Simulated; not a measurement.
Values are calculated unless marked as measured or tabulated.
Lr, 103 electrons, occupied as [Rn] 5f14 7s2 7p1. Level of theory: Dirac Kohn-Sham, LDA (Slater exchange, Perdew-Wang correlation), spin-unpolarised, spherical densities, point nucleus; open shells fill j = l - 1/2 first (a radial shooting solver on a logarithmic mesh with Libxc functionals).

Spin-orbit splittings of the eigenvalues, e(l+1/2) - e(l-1/2), with zeta = 2 splitting/(2l+1) and mean radii in bohr:

| shell | occ. | splitting (eV) | zeta (eV) | <r> j=l-1/2 | <r> j=l+1/2 |
|---|---|---|---|---|---|
| 2p | 6 | 6839 | 4559 | 0.03732 | 0.04919 |
| 3p | 6 | 1622 | 1081 | 0.1149 | 0.1361 |
| 3d | 10 | 303.3 | 121.3 | 0.1165 | 0.1226 |
| 4p | 6 | 446.4 | 297.6 | 0.2620 | 0.3021 |
| 4d | 10 | 77.55 | 31.02 | 0.2949 | 0.3061 |
| 4f | 14 | 21.93 | 6.264 | 0.2874 | 0.2927 |
| 5p | 6 | 119.4 | 79.57 | 0.5493 | 0.6330 |
| 5d | 10 | 17.40 | 6.960 | 0.6867 | 0.7148 |
| 5f | 14 | 2.659 | 0.7596 | 0.9772 | 1.013 |
| 6p | 6 | 18.58 | 12.39 | 1.301 | 1.588 |
| 7p | 1 | 1.067 | 0.7111 | 4.439 | 5.587 |

Time and hardware: the run behind this took 0.23 s of wall time on one thread (processor not recorded).
